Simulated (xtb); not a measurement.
Input for xtb:
```
$ xtb mol.xyz --gfn 0 --uhf 1 --gbsa methanol --json

# file mol.xyz
5

C      0.10210539     0.67520826     0.00485216
C      1.34731481     1.04507097     0.01187153
Cl    -0.73486159    -0.75123729    -0.00767688
H      2.19266263     0.35806744     0.01041576
H      1.60346329     2.09129104     0.01974902
```

Q: What is the computed total energy (GFN0-xTB with GBSA(methanol) in xtb 6.7.1)?

A: -9.5194 Eh

Q: What is the computed partial charges in atom order (GFN0-xTB with GBSA(methanol))?

A: C1 0.09, C2 -0.39, Cl3 -0.20, H4 0.25, H5 0.24
